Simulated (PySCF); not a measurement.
PySCF input (PW6B95/def2-TZVPD):

```python
from pyscf import gto, scf, dft

mol = gto.M(
    atom='''
    Te   -0.00000000   -0.00000000   -0.57649326
    Cl    0.00000000    0.00000000    1.76339116
    ''',
    basis='def2-tzvpd',
    ecp='def2-tzvp',
    charge=0,
    spin=1,
    symmetry='C2v',
    verbose=4,
)

mf = dft.UKS(mol, xc='pw6b95').density_fit(auxbasis='def2-universal-jkfit')
mf.grids.level = 3
mf.conv_tol = 1e-9
mf.max_cycle = 100
mf.max_memory = 1500
mf.kernel()
if not mf.converged:
    mf = mf.newton()
    mf.kernel(mf.make_rdm1())
mf.analyze()
```

Output:

```
ECP def2-tzvp not found for  Cl
PySCF version 2.14.0

[INPUT] verbose = 4
[INPUT] num. atoms = 2
[INPUT] num. electrons = 41
[INPUT] charge = 0
[INPUT] spin (= nelec alpha-beta = 2S) = 1
[INPUT] symmetry C2v subgroup None
[INPUT] Mole.unit = angstrom
[INPUT] Symbol           X                Y                Z      unit          X                Y                Z       unit  Magmom
[INPUT]  1 Te     0.000000000000   0.000000000000  -0.576493260000 AA    0.000000000000   0.000000000000  -1.089414374058 Bohr   0.0
[INPUT]  2 Cl     0.000000000000   0.000000000000   1.763391160000 AA    0.000000000000   0.000000000000   3.332326342879 Bohr   0.0

nuclear repulsion = 92.2713533240928
point group symmetry = Coov, use subgroup C2v
symmetry origin: [0.00000000e+00 0.00000000e+00 5.47746706e-09]
symmetry axis x: [1. 0. 0.]
symmetry axis y: [0. 1. 0.]
symmetry axis z: [0. 0. 1.]
num. orbitals of irrep A1 = 45
num. orbitals of irrep A2 = 10
num. orbitals of irrep B1 = 25
num. orbitals of irrep B2 = 25
number of shells = 35
number of NR pGTOs = 173
number of NR cGTOs = 105
basis = def2-tzvpd
ecp = def2-tzvp

******** <class 'pyscf.df.df_jk.DFSymAdaptedUKS'> ********
method = DFSymAdaptedUKS
initial guess = minao
damping factor = 0
level_shift factor = 0
DIIS = <class 'pyscf.scf.diis.CDIIS'>
diis_start_cycle = 1
diis_space = 8
diis_damp = 0
SCF conv_tol = 1e-09
SCF conv_tol_grad = None
SCF max_cycles = 100
direct_scf = False
number electrons alpha = 21  beta = 20
XC library pyscf.dft.libxc version 7.1.2
    S. Lehtola, C. Steigemann, M. J. T. Oliveira, and M. A. L. Marques,  SoftwareX 7, 1–5 (2018)
XC functionals = pw6b95
    Y. Zhao and D. G. Truhlar,  J. Phys. Chem. A 109, 5656 (2005)
radial grids:
    Treutler-Ahlrichs [JCP 102, 346 (1995); DOI:10.1063/1.469408] (M4) radial grids

becke partition: Becke, JCP 88, 2547 (1988); DOI:10.1063/1.454033
pruning grids: <function nwchem_prune>
grids dens level: 3
symmetrized grids: C2v
atomic radii adjust function: <function treutler_atomic_radii_adjust>
small_rho_cutoff = 0
Freeze 0 electrons in irreps []
    41 free electrons in irreps A1 A2 B1 B2
Set gradient conv threshold to 3.16228e-05
[...]
beta  HOMO (B1) = -0.239750771601477  LUMO (B2) = -0.163571614985714
  HOMO = -0.239750771601  LUMO = -0.163571614986  gap/eV = 2.07294
Extra cycle  E= -728.757212831208  delta_E= 4.32e-12  |g|= 7.43e-06  |ddm|= 1.5e-05
converged SCF energy = -728.757212831208  <S^2> = 0.75270038  2S+1 = 2.0026986
**** SCF Summaries ****
Total Energy =                        -728.757212831207653
Nuclear Repulsion Energy =              92.271353324092829
One-electron Energy =                -1286.618338345265101
Two-electron Energy =                  465.589772189964606
Two-electron Coulomb Energy =          515.153942973036351
DFT Exchange-Correlation Energy =      -49.564170783071738
HOMO-LUMO gap [eV] =                     2.072940437349558
Wave-function symmetry = B2
alpha occupancy for each irrep:     A1   A2   B1   B2
                                    10    1    5    5
beta  occupancy for each irrep:     A1   A2   B1   B2
                                    10    1    5    4
**** MO energy ****
alpha MO #1 (A1 #1), energy= -101.942693557316 occ= 1
alpha MO #2 (A1 #2), energy= -9.581581797957 occ= 1
alpha MO #3 (A1 #3), energy= -7.31369568764229 occ= 1
alpha MO #4 (B2 #1), energy= -7.30915066863287 occ= 1
alpha MO #5 (B1 #1), energy= -7.30616725940278 occ= 1
alpha MO #6 (A1 #4), energy= -6.37758444719634 occ= 1
alpha MO #7 (A1 #5), energy= -4.50469134088836 occ= 1
alpha MO #8 (B2 #2), energy= -4.50292621952688 occ= 1
alpha MO #9 (B1 #2), energy= -4.48628649552336 occ= 1
alpha MO #10 (A1 #6), energy= -1.68276200409726 occ= 1
alpha MO #11 (B2 #3), energy= -1.68207779856379 occ= 1
alpha MO #12 (B1 #3), energy= -1.66818581857938 occ= 1
alpha MO #13 (A2 #1), energy= -1.66581230491447 occ= 1
alpha MO #14 (A1 #7), energy= -1.66209193756938 occ= 1
alpha MO #15 (A1 #8), energy= -0.860146157259848 occ= 1
alpha MO #16 (A1 #9), energy= -0.650036548545884 occ= 1
alpha MO #17 (A1 #10), energy= -0.406594266513878 occ= 1
alpha MO #18 (B2 #4), energy= -0.379083329447745 occ= 1
alpha MO #19 (B1 #4), energy= -0.36787241323044 occ= 1
alpha MO #20 (B2 #5), energy= -0.27968969091603 occ= 1
alpha MO #21 (B1 #5), energy= -0.249637780484856 occ= 1
alpha MO #22 (A1 #11), energy= -0.0974363889917385 occ= 0
alpha MO #23 (A1 #12), energy= 0.00746088830693409 occ= 0
alpha MO #24 (B2 #6), energy= 0.0223091803109599 occ= 0
alpha MO #25 (B1 #6), energy= 0.0260673601522203 occ= 0
alpha MO #26 (A1 #13), energy= 0.0279416175816564 occ= 0
alpha MO #27 (A1 #14), energy= 0.0530588461439778 occ= 0
alpha MO #28 (A2 #2), energy= 0.0723877968286115 occ= 0
alpha MO #29 (B2 #7), energy= 0.0726224848548229 occ= 0
alpha MO #30 (A1 #15), energy= 0.073383128709267 occ= 0
alpha MO #31 (B1 #7), energy= 0.075735639506461 occ= 0
alpha MO #32 (B2 #8), energy= 0.105601048943674 occ= 0
alpha MO #33 (B1 #8), energy= 0.113318854452376 occ= 0
alpha MO #34 (A1 #16), energy= 0.144744093918682 occ= 0
alpha MO #35 (A1 #17), energy= 0.169900226352086 occ= 0
alpha MO #36 (A2 #3), energy= 0.206693058521111 occ= 0
alpha MO #37 (A1 #18), energy= 0.206939145743777 occ= 0
alpha MO #38 (B2 #9), energy= 0.211920883907566 occ= 0
alpha MO #39 (A1 #19), energy= 0.221221945666268 occ= 0
alpha MO #40 (B1 #9), energy= 0.223944567110371 occ= 0
alpha MO #41 (B2 #10), energy= 0.240569055333303 occ= 0
alpha MO #42 (B1 #10), energy= 0.24741799470411 occ= 0
alpha MO #43 (A1 #20), energy= 0.313047876426199 occ= 0
alpha MO #44 (A2 #4), energy= 0.31714700843774 occ= 0
alpha MO #45 (A1 #21), energy= 0.332615454184935 occ= 0
alpha MO #46 (B2 #11), energy= 0.364521456223623 occ= 0
alpha MO #47 (B1 #11), energy= 0.376529642695541 occ= 0
alpha MO #48 (A1 #22), energy= 0.381212482878786 occ= 0
alpha MO #49 (A1 #23), energy= 0.501894132642235 occ= 0
alpha MO #50 (B2 #12), energy= 0.513299767695144 occ= 0
alpha MO #51 (B1 #12), energy= 0.5217802429058 occ= 0
alpha MO #52 (A1 #24), energy= 0.577385125458463 occ= 0
alpha MO #53 (A2 #5), energy= 0.601902500003342 occ= 0
alpha MO #54 (A1 #25), energy= 0.602165468191696 occ= 0
alpha MO #55 (B2 #13), energy= 0.614237813415072 occ= 0
alpha MO #56 (B1 #13), energy= 0.621402208567464 occ= 0
alpha MO #57 (A1 #26), energy= 0.762677054394096 occ= 0
alpha MO #58 (B2 #14), energy= 0.787146931259966 occ= 0
alpha MO #59 (B1 #14), energy= 0.787209670394531 occ= 0
alpha MO #60 (A2 #6), energy= 0.791148263207724 occ= 0
alpha MO #61 (A1 #27), energy= 0.791583372834301 occ= 0
alpha MO #62 (B2 #15), energy= 0.870902440449911 occ= 0
alpha MO #63 (B1 #15), energy= 0.890451571957295 occ= 0
alpha MO #64 (A1 #28), energy= 0.920521315758999 occ= 0
alpha MO #65 (B2 #16), energy= 1.01748005840971 occ= 0
alpha MO #66 (A1 #29), energy= 1.018635014109 occ= 0
alpha MO #67 (B1 #16), energy= 1.04224010965016 occ= 0
alpha MO #68 (A1 #30), energy= 1.37672416306654 occ= 0
alpha MO #69 (A2 #7), energy= 1.41060043457436 occ= 0
alpha MO #70 (A1 #31), energy= 1.4127244577448 occ= 0
alpha MO #71 (B2 #17), energy= 1.44321791802269 occ= 0
alpha MO #72 (A1 #32), energy= 1.45307026372692 occ= 0
alpha MO #73 (B1 #17), energy= 1.46308314967225 occ= 0
alpha MO #74 (A1 #33), energy= 1.90904035428239 occ= 0
alpha MO #75 (A2 #8), energy= 1.90905641435561 occ= 0
alpha MO #76 (B2 #18), energy= 1.96289436466313 occ= 0
alpha MO #77 (B1 #18), energy= 1.96788337500883 occ= 0
alpha MO #78 (A1 #34), energy= 1.97734303433532 occ= 0
alpha MO #79 (A2 #9), energy= 2.06908340388803 occ= 0
alpha MO #80 (A1 #35), energy= 2.06911984158861 occ= 0
alpha MO #81 (B2 #19), energy= 2.07499333470904 occ= 0
alpha MO #82 (B1 #19), energy= 2.0749955215123 occ= 0
alpha MO #83 (B2 #20), energy= 2.15230852843342 occ= 0
alpha MO #84 (B1 #20), energy= 2.15982626637061 occ= 0
alpha MO #85 (B2 #21), energy= 2.30067563562388 occ= 0
alpha MO #86 (B1 #21), energy= 2.30727719484841 occ= 0
alpha MO #87 (A1 #36), energy= 2.41360231305796 occ= 0
alpha MO #88 (A1 #37), energy= 2.52585151730396 occ= 0
alpha MO #89 (B2 #22), energy= 2.82969573819904 occ= 0
alpha MO #90 (B1 #22), energy= 2.8297096622357 occ= 0
alpha MO #91 (A1 #38), energy= 2.83660523938332 occ= 0
alpha MO #92 (A2 #10), energy= 2.83663124014677 occ= 0
alpha MO #93 (B2 #23), energy= 2.94816758381114 occ= 0
alpha MO #94 (B1 #23), energy= 2.96314010726849 occ= 0
alpha MO #95 (A1 #39), energy= 3.24346139594081 occ= 0
alpha MO #96 (A1 #40), energy= 3.9079552794298 occ= 0
alpha MO #97 (B2 #24), energy= 10.7584111112451 occ= 0
alpha MO #98 (B1 #24), energy= 10.7631221104239 occ= 0
alpha MO #99 (A1 #41), energy= 10.9774199324768 occ= 0
alpha MO #100 (A1 #42), energy= 24.9906549240188 occ= 0
alpha MO #101 (B2 #25), energy= 38.7188594796067 occ= 0
alpha MO #102 (B1 #25), energy= 38.7261410317372 occ= 0
```
